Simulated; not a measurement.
A set of 12 reactions (ligand exchange), with CCSD(T)/CBS values in kJ/mol:

```tsv
reaction	ΔE
`N[SiH2]N` + `N=C(F)S` → `N=C(F)S[SiH2]N` + NH₃	-7.4
`C#C[BH][ZnH]` + `OC(F)F` → `FC(F)[O][ZnH]` + `BC#C`	-94.2
`N[C@@H](F)[Si@@H](O)F` + `C=N` → `C=N[SiH](O)F` + `NCF`	-74.1
`FBBF` + NH₃ → `NBF` + `BF`	-172.0
`[K][Br]` + `CNC` → `C[N](C)[K]` + HBr	260.6
`N[Si](N)(O)Br` + HCl → `N[Si](N)(Cl)Br` + H₂O	7.4
`BN([SiH2][SiH3])[SiH2]Cl` + `COC(O)S` → `BSC(O)OC` + `[SiH3][SiH2]N[SiH2]Cl`	12.8
`CO[SiH](O)F` + `N=C=O` → `CO[SiH](F)N=C=O` + H₂O	6.4
`N[Si](O)(Cl)Br` + HCl → `N[Si](O)(Cl)Cl` + HBr	-4.8
`C[O][Ga]([OH])[SH]` + HCl → `[OH][Ga]([SH])[Cl]` + CH₃OH	-62.5
`N[SiH2]N` + `C=CS` → `C=CS[SiH2]N` + NH₃	-8.4
`OC[SiH2][SeH]` + HCl → `OC[SiH2]Cl` + H₂Se	-36.8
```

Program: an electronic-structure code. Geometries: PBE0-D4/def2-TZVP. ΔE: electronic, gas phase. CBS: MP2 limit from def2 TZ/QZ plus the TZ coupled-cluster correction, frozen cores. This one scheme is used for every species. Functionals use def2-TZVPP. B3LYP here is the variant with VWN-RPA as its local correlation; programs differ in this. For Br, Ga, K, Se outer-core shells are correlated without core-valence functions, which leaves a few kJ/mol of doubt a bond. Scalar relativity is left out up to krypton. One conformer a species, not always the lowest.

Give the mean, mean absolute and largest difference (level minus CCSD(T)/CBS, kJ/mol) for: r2SCAN-D4, ωB97M-V, PBE, PBE0, B3LYP, HF/def2-TZVPP, MP2/def2-TZVPP, CCSD/def2-TZVPP, HF/def2-QZVPP, MP2/def2-QZVPP, SCS-MP2/def2-QZVPP, HF/CBS(def2), MP2/CBS(def2), CCSD/CBS(def2). (An estimate is asked.)

Computed: 
| level | mean | mean absolute | largest |
| --- | --- | --- | --- |
| r2SCAN-D4 | -1.0 | 4.0 | -11.1 |
| ωB97M-V | 0.6 | 3.8 | 8.0 |
| PBE | -0.6 | 6.8 | 18.4 |
| PBE0 | 0.2 | 4.6 | 15.3 |
| B3LYP | 1.0 | 5.5 | 8.7 |
| HF/def2-TZVPP | 3.4 | 15.3 | 56.7 |
| MP2/def2-TZVPP | -1.4 | 2.2 | -9.1 |
| CCSD/def2-TZVPP | 2.2 | 3.7 | 8.7 |
| HF/def2-QZVPP | 3.1 | 15.6 | 53.2 |
| MP2/def2-QZVPP | -2.1 | 2.4 | -7.9 |
| SCS-MP2/def2-QZVPP | -0.7 | 3.1 | -8.0 |
| HF/CBS(def2) | 3.1 | 15.6 | 52.7 |
| MP2/CBS(def2) | -2.5 | 2.8 | -7.2 |
| CCSD/CBS(def2) | 1.0 | 2.3 | 8.0 |

The largest T1 diagnostic in the set is 0.018, for `N=C=O` (customary mark 0.02).

CCSD(T)/CBS is a level of theory with its own doubt, and the functionals carry their triple-zeta basis error, so these figures describe this set and don't rank the functionals.

Wall times of runs on species here (2 to 15 atoms): PBE0-D4/def2-TZVPP single point (40 runs), 0.2 to 27 s each on 2 to 4 threads, plus one NVIDIA H100 GPU for 3 of the runs; wB97M-V/def2-TZVPP single point (40 runs), 0.55 to 31 s each on 2 to 4 threads, plus one NVIDIA H100 GPU for 3 of the runs; CCSD(T)/def2-TZVPP single point (38 runs), 0.25 s to 8.8 min each on 2 to 4 threads, plus one NVIDIA H100 GPU for 8 of the runs; PBE0-D4/def2-TZVP vibrational analysis (31 runs), 0.8 s to 6.3 min each on 2 to 4 threads, plus one NVIDIA H100 GPU for 2 of the runs. They ran on various AMD EPYC, Arm Neoverse and Intel Xeon processors (where recorded). Some hosts and some GPUs were shared with other jobs. The program was a development build.
